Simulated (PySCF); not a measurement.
Compound: C₅H₅F₃O.
Structure used (PBE0-D3(BJ)/def2-SVP), in Å, numbered top down from 1:
```xyz
14
C5H5F3O angstrom
C     -2.6308   -0.7771    0.3102
C     -1.5360   -0.1353   -0.0842
O     -0.2919   -0.6451    0.1342
C      0.7469    0.1991    0.2916
C      0.7021    1.4889    0.6291
C      2.0365   -0.5414    0.0293
F      2.0733   -0.9933   -1.2244
F      2.1556   -1.5923    0.8393
F      3.0955    0.2439    0.2146
H     -3.6121   -0.3774    0.0539
H     -2.5657   -1.7098    0.8738
H     -1.5511    0.8052   -0.6477
H     -0.2418    1.9900    0.8469
H      1.6283    2.0556    0.7073
```

All values: B3LYP/def2-SVPD (PySCF, non-relativistic), on one gas-phase PBE0-D3(BJ)/def2-SVP geometry that isn't relaxed in the solvent. The solvent is an IEF-PCM continuum (Bondi radii, 1.10 Å for H, scaled by 1.2). The model holds no explicit solvent molecules, cavitation or dispersion.

Gas phase at B3LYP/def2-SVPD: HOMO -7.07 eV, LUMO -0.98 eV, dipole 2.84 D.

Problem. What does the continuum do to the energy, the frontier levels and the dipole at B3LYP/def2-SVPD in acetone?

Solution. 
```tsv
solvent	ε	E(solvent) − E(gas) (kcal/mol)	polarisation term (kcal/mol)	distortion of the solute (kcal/mol)	HOMO (eV)	LUMO (eV)	dipole (D)
acetone	20.49	-3.40	-3.97	0.57	-6.88	-0.79	3.57
```

Polarisation term: ½ Σ q·V over the induced surface charges. Distortion: the rise of the solute's own energy as its density leaves the gas-phase optimum.

Problem. Which radius a makes the point-dipole formula ΔE = −[(ε − 1)/(2ε + 1)]·μ²/a³ give the value in acetone, with the gas-phase dipole?

Solution. μ = 1.119 au and |ΔE| = 0.00543 Eh give a = 2.51 Å; the farthest nucleus lies 3.64 Å from the centroid of the nuclei, so such a sphere wouldn't even hold the nuclei. The formula assumes a rigid point dipole at the centre of a sphere.

Problem. Give the dipole vector in the frame of the coordinates (D, pointing from negative to positive charge), gas and acetone.

Solution. Gas (-2.09, 1.91, 0.25), solvent (-2.44, 2.60, 0.28). Its length changes by +26 % and its direction by 5°.

Problem. How does the static polarisability (B3LYP/def2-SVPD, frozen core, with the continuum's full static response) change?

Solution. 
```csv
medium,isotropic (au),principal values (au),⟨r²⟩ of the electrons (bohr²)
gas,71.0,"52.8, 68.3, 91.9",1267.4
acetone,91.7,"69.6, 88.1, 117.4",1266.4
```

The isotropic value in acetone is 1.29 times the gas-phase one; no cavity-field correction is applied. ⟨r²⟩ is taken about the centre of nuclear charge.

Time: 56 s wall; peak memory 1.0 GiB. Hardware: an Intel Xeon at 2.70 GHz with one thread, no GPU, shared host with 64 logical CPUs at a one-minute load of 61. This is the whole response run at B3LYP/def2-SVPD in acetone, SCF included.
